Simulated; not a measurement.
Values are calculated unless marked as measured or tabulated.
Valence configurations of Lv (all share [Rn]). Code: a radial shooting solver on a logarithmic mesh with Libxc functionals. Model: scalar-relativistic Kohn-Sham, PBEsol, spin-polarised, spherical densities, point nucleus; open shells are filled with parallel spins first (spin-orbit coupling, left out, can overturn this in heavy ions). Energies are relative to 5f14 6d10 7s2 7p4; eigenvalues in eV for spin up.

valence,E (eV),moment (Bohr magnetons),e(5f),e(6d),e(7p),e(7s)
5f14 6d10 7s2 7p4,0.000,2,-125.43,-26.331,-5.664,-22.328
5f14 6d9.5 7s2 7p4.5,11.013,2,-127.86,-28.180,-6.045,-23.455
5f14 6d10 7s1 7p5,17.267,2,-127.84,-28.519,-6.375,-23.994
5f14 6d9 7s2 7p5,22.505,2,-130.27,-30.001,-6.410,-24.549
5f14 6d9.5 7s1 7p5.5,28.745,2,-130.22,-30.311,-6.732,-25.065
5f14 6d10 7p6,35.622,0,-130.09,-30.180,-6.689,-
5f14 6d9 7s1 7p6,40.696,2,-132.59,-32.084,-7.077,-26.112
5f14 6d8.5 7s1.5 7p6,43.749,2,-133.81,-32.828,-7.091,-26.383
5f13 6d10 7s2 7p5,126.13,2,-138.16,-31.196,-6.413,-24.788
5f13 6d10 7s1 7p6,144.84,2,-140.49,-33.292,-7.078,-26.357

A standard periodic table (an extrapolation for this element) lists [Rn] 5f14 6d10 7s2 7p4 as the ground configuration; this level of theory agrees among the configurations tried. The energies are those of spherical high-spin densities, not of single terms.

Run times: 10 timed runs behind this took 0.46 to 0.49 s of wall time each (median 0.47 s), on one thread (processor not recorded).
